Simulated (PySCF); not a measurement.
A GIAO shielding run with PySCF 2.14.0 with density-fitted response routines (density fitting, non-relativistic, gas phase) on SMILES CC(C)=C[Si@@H]1CC[SiH2]N1, C₆H₁₅NSi₂:

```
$ OMP_NUM_THREADS=1 python probes_run.py task.json out

{"job": {"kind": "nmr", "xc": "PBE0", "basis": "pcSseg-1"}, "charge": 0, "multiplicity": 1}
C      3.535984     0.406460    -0.371695
C      2.050429     0.195025    -0.314112
C      1.643486    -1.172690     0.140028
C      1.184207     1.153176    -0.634875
Si    -0.692173     1.091904    -0.622358
C     -1.499788     0.785080     1.074264
C     -2.822578     0.047529     0.847986
Si    -2.611096    -1.178574    -0.586858
N     -1.358779    -0.313705    -1.406027
H      3.980766     0.224392     0.606471
H      3.989149    -0.294130    -1.073114
H      3.781888     1.418211    -0.683827
H      1.908740    -1.307398     1.189037
H      2.175716    -1.932885    -0.430963
H      0.575960    -1.324663     0.024454
H      1.597042     2.108002    -0.937408
H     -1.205519     2.312561    -1.271963
H     -1.664910     1.702876     1.639690
H     -0.842212     0.162289     1.682828
H     -3.163707    -0.426374     1.769345
H     -3.588327     0.775072     0.573629
H     -3.804687    -1.314554    -1.425497
H     -2.139490    -2.502167    -0.150731
H     -1.041837    -0.595672    -2.316514
```

Hardware: 1 thread of an Arm Neoverse V2, shared host. The job also computes population analyses, field gradients, ring-centre shieldings.

Q: How large is the calculation?

A: 86 electrons, 242 basis functions and 1294 auxiliary functions.

Q: How long does it take, and how much memory does it need?

A: 61 s of wall time, with 14 SCF cycles and 5 response iterations; peak memory 1.1 GiB. Times on a shared host scatter by some tens of per cent.
